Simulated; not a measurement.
Values are calculated unless marked as measured or tabulated.
Mc I, 115 electrons, occupied as [Rn] 5f14 6d10 7s2 7p3 (a chosen configuration; the ground configuration is not known). Level of theory: non-relativistic Kohn-Sham, exchange-only PBE, spin-polarised, spherical densities, point nucleus; open shells are filled with parallel spins first (spin-orbit coupling, left out, can overturn this in heavy ions); relativity is left out, which matters for an element this heavy (a radial shooting solver on a logarithmic mesh with Libxc functionals).

Normalised radial functions P(r) = r R(r), r in bohr:

```
   r/bohr * 6p up, o 7s up, + 7p up (the largest magnitude, 1.13, reaches the edge; | marks zero, & curves that meet)
 0.002216                             &o
   0.0026                             &o
 0.003076                             &o
 0.003609                             &o
 0.004236                             +&
 0.005011                             +&
  0.00588                             +&
   0.0069                             +&
 0.008097                             |&*
 0.009579                             |&*
  0.01124                             |& *
  0.01319                             |&  *
   0.0156                             o+  *
  0.01831                             o+   *
  0.02149                            o| +  *
  0.02542                            o| +   *
  0.02983                           o | +   *
  0.03501                           o |+   *
  0.04108                           o |+ *
   0.0486                            o+*
  0.05703                           *+o
  0.06692                        *   +|o
  0.07917                      *    + | o
   0.0929                     *     + |  o
    0.109                       *   + |  o
    0.129                           *+| o
   0.1513                            o|+ *
   0.1776                          o  | +     *
   0.2084                         o   |  +       *
   0.2465                          o  | +      *
   0.2893                            o|+*
   0.3395                       *   + |  o
   0.4016               *         +   |    o
   0.4713              *          +   |    o
   0.5531                    *      + | o
   0.6543                          o  |+*
   0.7678                      o      |    +        *
    0.901                     o       |      +               *
    1.057                       o     |     +                    *
    1.251                            o|  +                     *
    1.468                           + |     o            *
    1.723                      +      |          o *
    2.038                  +          |      *        o
    2.391               +             |  *             o
    2.806              +              |*              o
    3.319               +             *            o
    3.895                 +           *        o
    4.571                    +        *     o
    5.364                      +      *  o
    6.346                         +   * o
    7.447                           + *o
    8.739                            +&
    10.34                             &
    12.13                             &
```

6p up: eigenvalue -74.426 eV, 4 radial nodes at r = 0.0514, 0.138, 0.301, 0.634 bohr, <r> = 1.17 bohr, 90 % of the charge inside 1.65 bohr. 7s up: eigenvalue -10.004 eV, 6 radial nodes at r = 0.0166, 0.0605, 0.145, 0.301, 0.599, 1.28 bohr, <r> = 2.76 bohr, 90 % of the charge inside 3.99 bohr. 7p up: eigenvalue -4.509 eV, 5 radial nodes at r = 0.0514, 0.138, 0.299, 0.617, 1.39 bohr, <r> = 3.42 bohr, 90 % of the charge inside 5.10 bohr.

The run behind this took 0.34 s of wall time on one thread (processor not recorded).
